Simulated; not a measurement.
Values are calculated unless marked as measured or tabulated.
The francium ion Fr71+, configuration [Ne] 3s2 3p4 (the NIST ground configuration). Level of theory: scalar-relativistic Kohn-Sham, SCAN, spin-polarised, spherical densities, finite nucleus; open shells are filled with parallel spins first (spin-orbit coupling, left out, can overturn this in heavy ions); meta-GGA in the generalised Kohn-Sham scheme; Fermi nuclear charge, rms radius 5.6951 fm (a radial shooting solver on a logarithmic mesh with Libxc functionals).

Unscreened Slater integrals over Kohn-Sham orbitals (cm^-1). They are taken over the spin-up orbitals.

integral,value
"F0(3p,3p)",1313700
"F2(3p,3p)",654010
"F0(3p,3s)",1311000
"G1(3p,3s)",851410
"F0(3p,2p)",1739100
"F2(3p,2p)",452270
"G0(3p,2p)",182990
"G2(3p,2p)",202700
"F0(3s,3s)",1311600
"F0(3s,2p)",1711400
"G1(3s,2p)",182400
"F0(2p,2p)",3542200
"F2(2p,2p)",1668500

Derived for the open shells (J is the average intra-shell exchange parameter used in DFT+U). 3p: J = F2/5 = 130800 cm^-1.

Cost: the run behind this took 0.12 s of wall time on one thread (processor not recorded).
